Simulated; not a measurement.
An input meant for cis-Ni(CN)2(CO)2 (NiC4N2O2) (charge 0, singlet).

```yaml
crystal:
  periodic: [false, false, false]
  atoms:
    - {symbol: Ni, position_ang: [-0.182319, -0.182315, 0.001638]}
    - {symbol: C, position_ang: [3.862967, -0.036578, -0.061735]}
    - {symbol: N, position_ang: [6.417811, -0.148076, -0.103737]}
    - {symbol: C, position_ang: [-0.036687, 3.863373, 0.030525]}
    - {symbol: N, position_ang: [-0.148174, 6.418468, 0.052554]}
    - {symbol: C, position_ang: [-4.179086, 0.246599, 0.067316]}
    - {symbol: O, position_ang: [-6.624040, 0.642565, 0.108046]}
    - {symbol: C, position_ang: [0.246736, -4.179439, -0.035068]}
    - {symbol: O, position_ang: [0.642791, -6.624598, -0.059517]}
basis:
  gaussian: {orbitals: STO-3G}
hamiltonian: {xc: {name: revPBE0}}
scf: {lower_state_search: off}
output: {forces: true}
```

```sh
$ dft run in.yaml --threads 4 --pin off --events-out ev --progress --plain --max-ram 8704MiB
```

It prints (some lines left out):

```
Functional definition: revPBE0
661 factors; integrals over basis functions are off by at most 3.1e-5 eV
mean field evaluation 1: about -50672.5546 eV, gradient 2.4e2 eV
mean field evaluation 2: about -49987.6145 eV, gradient 8.8e1 eV
mean field evaluation 4: about -50338.8207 eV, gradient 3.5e2 eV
mean field evaluation 8: about -51555.4285 eV, gradient 5.5e1 eV
mean field evaluation 16: about -51574.7905 eV, gradient 2.7e0 eV
mean field evaluation 32: about -51577.9157 eV, gradient 6.8e-2 eV
mean field evaluation 64: about -51577.9765 eV, gradient 2.7e-3 eV
mean field -51577.97653013 eV, -1895.4556766743 hartree, gradient 1.1e-6 eV, S^2 0.000000; 0 other end points of the search recorded, 0 dependent functions left out
reference -51577.97656212 eV, -1895.4556778498 hartree; 41, 41 occupied and 17, 17 virtual orbitals, 661 factors
Total energy: -51577.97656212 eV, -1895.4556778498 hartree
Atom 0 at    -0.182319    -0.182315     0.001638 Å, force     0.037810     0.038993     0.020400 eV/Å
Atom 1 at     3.862967    -0.036578    -0.061735 Å, force     4.196981    -0.138210    -0.096009 eV/Å
Atom 2 at     6.417811    -0.148076    -0.103737 Å, force    -4.523189     0.175676     0.091671 eV/Å
Atom 3 at    -0.036687     3.863373     0.030525 Å, force    -0.136265     4.197015     0.006099 eV/Å
Atom 4 at    -0.148174     6.418468     0.052554 Å, force     0.174519    -4.523877    -0.020040 eV/Å
Atom 5 at    -4.179086     0.246599     0.067316 Å, force    -5.347080     0.880996     0.089164 eV/Å
Atom 6 at    -6.624040     0.642565     0.108046 Å, force     5.627750    -0.911583    -0.093548 eV/Å
Atom 7 at     0.246736    -4.179439    -0.035068 Å, force     0.881257    -5.346961    -0.054776 eV/Å
Atom 8 at     0.642791    -6.624598    -0.059517 Å, force    -0.911782     5.627951     0.057040 eV/Å
Dipole moment:    -0.007572    -0.007648     0.004686 e Å
Checks for a lower state left out: stability, starts, cluster_reference, orbital_swaps, neighbouring_geometries, increment
```

What is wrong with this run?

The geometry is stretched to more than twice its size. The calculation finished and met its thresholds. The result belongs to that input, not to the species as meant.

Run time: the calculation behind this (9 atoms in its input) took 22 s (wall time) on 4 threads of Arm Neoverse N1. The host was shared with other jobs. The program was a development build.
